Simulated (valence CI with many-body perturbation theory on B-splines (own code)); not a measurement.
**Rf XXIV: electric-dipole lines**

Calculated by relativistic CI+MBPT: three valence electrons over a frozen Dirac-Fock core [Xe] 4f14 5d10, a basis of 8 s, 8 p, 9 d, 9 f, 6 g, 3 h, 2 i functions for each j, with the one-electron correlation potential Σ1, the two-electron term Σ2, the three-electron term Σ3, Breit, model QED; selected CI, second order for the rest (own B-spline code, finite nucleus).

No measured levels were compared; by estimate terms of the open shell hold to a few per cent of their energy, and close levels can change places; configurations with another count of f electrons can be misplaced by thousands of cm⁻¹. Core correlation moves these levels by up to 13000 cm⁻¹, and in measured spectra 5 to 20 % of such shifts remained as error; rates that hang on mixing are uncertain with them. The start configuration was taken from a lighter ion of the sequence.

Lines 201 to 224 of 224 in falling wavelength, among levels below 278990 cm⁻¹, chosen from the strongest by gf and those to the six lowest levels. Wavelengths and rates use the calculated energies, so an error of 2000 cm⁻¹ moves a line at 572.0 Å by 1.1 % and its rate by three times that or more. Electric multipoles are in the length gauge, E1 and E2 with the static RPA response of the core. Weak lines are less certain than strong ones. Lines between different terms over intervals too small for the method are left out, as are lines whose strength nearly cancels. Where a level lies close to another of its J and parity, the split of strength between their lines is uncertain. The highest levels of a list are the least certain.

Levels are named by their leading jj configuration (3d3/2^4 stands for four electrons in 3d with j = 3/2), which in mixed levels can hold well under half, so a name can repeat and another be missing. Letters in brackets count levels of one name in rising energy.

| λ vac (Å) | Upper | Lower | A (s⁻¹) | S (a.u.) with core polarisation | S without |
| --- | --- | --- | --- | --- | --- |
| 572.0 | (5f5/2 5f7/2^2) J=9/2 [b] | (5f5/2^2 6s) J=9/2 | 3.04e+05 | 2.81e-04 | 4.12e-04 |
| 568.7 | (5f5/2 5f7/2^2) J=7/2 [b] | (5f5/2^2 6s) J=9/2 | 7.00e+04 | 5.08e-05 | 7.71e-05 |
| 564.4 | (5f5/2 5f7/2^2) J=11/2 [b] | (5f5/2^2 6s) J=9/2 | 4.65e+04 | 4.96e-05 | 7.45e-05 |
| 561.8 | (5f5/2 5f7/2^2) J=5/2 [b] | (5f5/2^2 6s) J=5/2 | 7.47e+05 | 3.92e-04 | 5.79e-04 |
| 560.4 | (5f5/2 5f7/2^2) J=3/2 [b] | (5f5/2^2 6s) J=3/2 | 7.78e+05 | 2.70e-04 | 4.01e-04 |
| 556.9 | (5f5/2 5f7/2^2) J=5/2 [a] | (5f5/2^2 6s) J=7/2 | 2.55e+03 | 1.30e-06 | 1.82e-06 |
| 556.5 | (5f5/2 5f7/2^2) J=9/2 [c] | (5f5/2 5f7/2 6s) J=11/2 [a] | 8.69e+05 | 7.39e-04 | 1.10e-03 |
| 547.7 | (5f5/2 5f7/2^2) J=9/2 [b] | (5f5/2^2 6s) J=7/2 | 2.50e+05 | 2.02e-04 | 3.04e-04 |
| 544.7 | (5f5/2 5f7/2^2) J=7/2 [b] | (5f5/2^2 6s) J=7/2 | 3.04e+04 | 1.94e-05 | 2.94e-05 |
| 543.5 | (5f5/2 5f7/2^2) J=5/2 [b] | (5f5/2^2 6s) J=3/2 | 4.76e+05 | 2.27e-04 | 3.40e-04 |
| 520.1 | (5f5/2 5f7/2^2) J=7/2 [c] | (5f5/2^2 6s) J=5/2 | 1.35e+03 | 7.50e-07 | 8.68e-07 |
| 508.7 | (5f5/2 5f7/2^2) J=7/2 [d] | (5f5/2^2 6s) J=5/2 | 5.45e+04 | 2.83e-05 | 4.10e-05 |
| 508.0 | (5f5/2 5f7/2^2) J=5/2 [b] | (5f5/2^2 6s) J=7/2 | 9.63e+04 | 3.74e-05 | 5.39e-05 |
| 507.8 | (5f7/2^3) J=9/2 | (5f5/2^2 6s) J=9/2 | 2.95e+03 | 1.91e-06 | 2.80e-06 |
| 499.1 | (5f7/2^3) J=3/2 | (5f5/2^2 6s) J=5/2 | 1.34e+05 | 3.28e-05 | 4.88e-05 |
| 491.7 | (5f5/2 5f7/2^2) J=7/2 [c] | (5f5/2^2 6s) J=9/2 | 2.84e+05 | 1.33e-04 | 2.00e-04 |
| 488.6 | (5f7/2^3) J=9/2 | (5f5/2^2 6s) J=7/2 | 3.22e+04 | 1.86e-05 | 2.76e-05 |
| 484.5 | (5f7/2^3) J=3/2 | (5f5/2^2 6s) J=3/2 | 4.14e+02 | 9.30e-08 | 1.20e-07 |
| 481.4 | (5f5/2 5f7/2^2) J=7/2 [d] | (5f5/2^2 6s) J=9/2 | 6.13e+06 | 2.70e-03 | 4.01e-03 |
| 475.6 | (5f5/2 5f7/2^2) J=9/2 [c] | (5f5/2^2 6s) J=9/2 | 2.39e+05 | 1.27e-04 | 1.88e-04 |
| 473.6 | (5f5/2 5f7/2^2) J=7/2 [c] | (5f5/2^2 6s) J=7/2 | 1.15e+05 | 4.83e-05 | 7.28e-05 |
| 471.4 | (5f7/2^3) J=11/2 | (5f5/2^2 6s) J=9/2 | 2.69e+04 | 1.67e-05 | 2.51e-05 |
| 464.1 | (5f5/2 5f7/2^2) J=7/2 [d] | (5f5/2^2 6s) J=7/2 | 1.36e+06 | 5.36e-04 | 8.02e-04 |
| 458.7 | (5f5/2 5f7/2^2) J=9/2 [c] | (5f5/2^2 6s) J=7/2 | 1.17e+05 | 5.57e-05 | 8.34e-05 |

Time and hardware: the run behind this needed 4 min of wall time on one thread of Intel Xeon Platinum 8259CL (Skylake/Cascade Lake). The host was shared, so the time is rough.
